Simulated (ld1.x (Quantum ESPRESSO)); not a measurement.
PBEsol PAW dataset for Zn, scalar-relativistic all-electron reference.

zinc, PAW, made with ld1.x (Quantum ESPRESSO) 7.5 (PBEsol, scalar-relativistic). Core [Ne], reference 3s2 3p6 3d10 4s2 4p0. Waves: 3s (bound): rcut 0.80, rcutus 1.02 bohr; 4s (bound): rcut 0.80, rcutus 1.02 bohr; 3p (bound): rcut 1.16, rcutus 1.28 bohr; 4p (bound, empty): rcut 1.16, rcutus 1.28 bohr; 3d (bound): rcut 0.62, rcutus 0.66 bohr; 3d channel at 1.6 Ry: rcut 0.62, rcutus 0.66 bohr. Local part: all-electron potential smoothed inside 1.16 bohr (lloc = -1). Core correction: Bessel-smoothed model core, default radius (core density twice the valence density). Augmentation charge: BESSEL, radius 0.70 bohr.

All-electron outer shells of the reference configuration (PBEsol, scalar-relativistic, ld1.x):

```json
{"shell": "2s", "level (eV)": "-1157.28", "outermost node (bohr)": "0.07", "outermost maximum (bohr)": "0.19"}
{"shell": "2p", "level (eV)": "-1003.46", "outermost node (bohr)": "–", "outermost maximum (bohr)": "0.15"}
{"shell": "3s", "level (eV)": "-128.92", "outermost node (bohr)": "0.28", "outermost maximum (bohr)": "0.59"}
{"shell": "3p", "level (eV)": "-83.26", "outermost node (bohr)": "0.25", "outermost maximum (bohr)": "0.59"}
{"shell": "3d", "level (eV)": "-10.17", "outermost node (bohr)": "–", "outermost maximum (bohr)": "0.56"}
{"shell": "4s", "level (eV)": "-6.00", "outermost node (bohr)": "0.85", "outermost maximum (bohr)": "2.09"}
{"shell": "4p", "level (eV)": "-1.07", "outermost node (bohr)": "0.92", "outermost maximum (bohr)": "3.04"}
```

Problem. Does the generator finish with these settings?

Solution. Yes, a potential is produced and its reference levels are reproduced.

Problem. Is the overlap operator S = 1 + Σ q|β⟩⟨β| positive definite (Bessel basis up to 400 Ry)?

Solution. No: its lowest eigenvalue is -0.212, in the s channel, so the generalised eigenproblem breaks down once the basis is large enough.

Problem. Tests: 3s2 3p6 3d10 4s1 4p0; 3s2 3p6 3d10 4s0 4p0; 3s2 3p6 3d9 4s0 4p0; 3s2 3p6 3d9 4s2 4p0; 3s1 3p6 3d10 4s2 4p0; 3s2 3p5 3d10 4s2 4p0; 3s2 3p6 3d10 4s0 4p1. Which has the largest error in its energy relative to the reference configuration, and how large is it?

Solution. 3s2 3p5 3d10 4s2 4p0, with -149 meV (all-electron minus pseudo) on +91.89 eV.

The ghost test of this file was not conclusive. Its overlap operator is not positive definite in a basis up to 400 Ry (lowest eigenvalue s -0.21), so the file is unfit for use: the generalised eigenproblem breaks down once the basis is large enough, and its test numbers describe a broken file.

Run time: the calculation behind this took 2.7 s on one thread (processor not recorded).
